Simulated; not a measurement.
System: CH$_{7}$OSi$_{2}$, charge 0, multiplicity 2. It need not be the lowest isomer of its formula. SMILES: [SiH3]O[SiH2][CH2]
Structure (B3LYP-D3(BJ)/def2-TZVP minimum search):
```xyz
11

C     -2.5327     0.0873     0.0421
Si    -0.9303    -0.6622    -0.4363
O      0.2861     0.2577     0.1635
Si     1.8929     0.5048     0.3415
H     -3.4851    -0.3449    -0.2458
H     -2.6005     0.9935     0.6331
H     -0.8078    -0.7429    -1.9151
H     -0.8155    -2.0445     0.0970
H      2.5396     0.6522    -0.9837
H      2.5118    -0.6375     1.0545
H      2.0888     1.7420     1.1270
```
Charge 0, spin multiplicity 2.

Computed values are from the program. Cores are frozen in the correlated levels unless marked. UHF or UKS for open shells. No spin-orbit coupling. Non-relativistic. Basis-set limits of correlation are two-point, X^-3; Hartree-Fock from the larger set.

Task: What is the T1 diagnostic at CCSD/cc-pV(Q+d)Z?

Result: 0.012.

Task: What is the atomisation energy De at CCSD(T)/CBS(cc-pV(T+d)Z,cc-pV(Q+d)Z)?

Result: 897.6 kcal/mol.

Task: What is the total energy at CCSD(T)/CBS(cc-pV(T+d)Z,cc-pV(Q+d)Z)?

Result: -695.6026 Eh.

Task: What is the dipole moment at CCSD(T)/aug-cc-pV(D+d)Z?

Result: 0.51 D.
